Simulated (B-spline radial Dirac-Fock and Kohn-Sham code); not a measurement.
Scattering functions of Rn⁴⁸⁺

System: Rn⁴⁸⁺, configuration [Kr] 4d2.

Level of theory: Dirac-Fock orbitals of the configuration average with a finite nucleus; a radial atomic solver. f₀ is the Fourier transform of the spherical electron density, S the Waller-Hartree incoherent function, and s = sin θ/λ.

```tsv
s (Å⁻¹)	f₀	S
0	38.000	0.000
0.05	37.967	0.031
0.1	37.868	0.123
0.15	37.704	0.276
0.2	37.476	0.486
0.25	37.187	0.751
0.3	36.840	1.066
0.35	36.436	1.427
0.4	35.980	1.830
0.45	35.476	2.269
0.5	34.928	2.738
0.6	33.717	3.748
0.7	32.386	4.821
0.8	30.973	5.923
0.9	29.514	7.027
1	28.045	8.115
1.1	26.596	9.174
1.2	25.191	10.198
1.4	22.586	12.130
1.6	20.318	13.900
1.8	18.395	15.505
2	16.779	16.946
2.5	13.654	19.926
3	11.214	22.308
3.5	9.174	24.345
4	7.566	26.113
5	5.631	28.936
6	4.735	30.985
```

f₀ starts at the number of electrons, 38, and has fallen to half at s ≈ 1.74 Å⁻¹. The sum of ⟨r²⟩ over the electrons is 1.798 bohr².

Values without a named source are computed, but for edge energies of neutral atoms, which are taken from tables.
